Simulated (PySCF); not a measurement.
**Computed structure and properties of [Sm(CO)]3+**

System: [Sm(CO)]3+ (singlet in the valence; each metal's 4f electrons, 5 of them, lie in its core potential, out of spins and levels); start: template (C∞v). Method: PySCF 2.14.0, RKS PBE0, Sm lcecp-1-SVP with ECP51, C def2-SVP, O def2-SVP; non-relativistic Hamiltonian with scalar-relativistic core potentials where named; density fitting; no spin-orbit coupling.

Input of the relaxation:

```python
mol = gto.M(atom='''
Sm     0.00000    -0.00000    -0.47694
C      0.00000     0.00000     1.93116
O      0.00000     0.00000     3.08116''',
    basis={'Sm': 'lcecp-1-SVP', 'C': 'def2-SVP', 'O': 'def2-SVP'},
    ecp={'Sm': 'lcecp-1-SVP'},
    charge=3, spin=0)
mf = dft.RKS(mol, xc='PBE0')
mf.grids.atom_grid = (50, 194)  # f atoms: unpruned, at least (60, 302)
mf = mf.density_fit()  # fitting sets: Sm AutoAux, C def2-universal-JKFIT, O def2-universal-JKFIT
mf.conv_tol = 1e-08; mf.max_cycle = 55
mf.kernel(dm0)  # dm0: converged density of the start geometry
# quasi-Newton relaxation in Cartesian coordinates to a largest gradient under 0.00045 Eh/bohr, steps kept in the point group
```

Run from Python with OMP_NUM_THREADS=2; the lines above give its settings. Where DIIS fails, smearing, a level shift and second-order steps follow.
It took 7.7 s on 2 threads of Arm Neoverse V1, on a shared host, from the converged density of the start.

Course of the relaxation:

```
step  energy above end (eV)  largest force component within the symmetry (eV/Å)
   0                 0.2805                                               6.759
   1                 0.2724                                               9.025
   2                 0.0342                                               1.031
   3                 0.0112                                               0.557
   4                 0.0003                                               0.059
   5                 0.0000                                               0.008
   6                 0.0000                                               0.001
```

Relaxed geometry (C∞v):

```xyz
3

Sm    0.0000    0.0000   -0.6100
C     0.0000    0.0000    2.0171
O     0.0000    0.0000    3.1283
```

| contact | Å |
| --- | --- |
| Sm1–C2 (CO) | 2.627 |

On the finer grid (75, 302):

```json
{
  "HOMO": "-28.51 eV",
  "LUMO": "-21.17 eV",
  "Dipole about the centre of mass": "2.30 D",
  "Set of Mulliken populations of Sm1 outside the core potential": "s 2.07, p 6.04, d 0.22, f 0.01",
  "D3(BJ) dispersion energy (not in the energies)": "-0.068 eV"
}
```

```json
{"atom": "Sm1", "Mulliken (e)": "2.67", "Löwdin (e)": "2.49", "spin (e)": "0.00"}
{"atom": "C2", "Mulliken (e)": "0.05", "Löwdin (e)": "0.13", "spin (e)": "0.00"}
{"atom": "O3", "Mulliken (e)": "0.29", "Löwdin (e)": "0.38", "spin (e)": "0.00"}
```

The 4f levels lie in the core potential and are missing. Their spin isn't counted.

On the grid (50, 194), as all that follows. Harmonic modes: a minimum; lowest 256 cm⁻¹ (negative: unstable), highest 2412 cm⁻¹, zero-point energy 0.198 eV.

Taking off one CO (charge 0, singlet; the rest: singlet) in vacuum, both parts rigid, costs 2.72 eV; the small basis without counterpoise inflates it. Parting with an electron moved from the ligand to the metal can be far cheaper, even downhill.

Rigid scan of CO along the line from its metal:

distance to C2 (Å), energy (eV) and a bar:
```
     2.33      0.379 ##############################
     2.43      0.148 ############
     2.53      0.033 ###
     2.63      0.000 
     2.73      0.026 ##
     2.83      0.092 #######
     3.03      0.294 #######################
```

One start shape was tried, so this needn't be the lowest isomer.

An lcecp potential fixes the number of 4f electrons, so in runs with it no electron can move into or out of that shell.
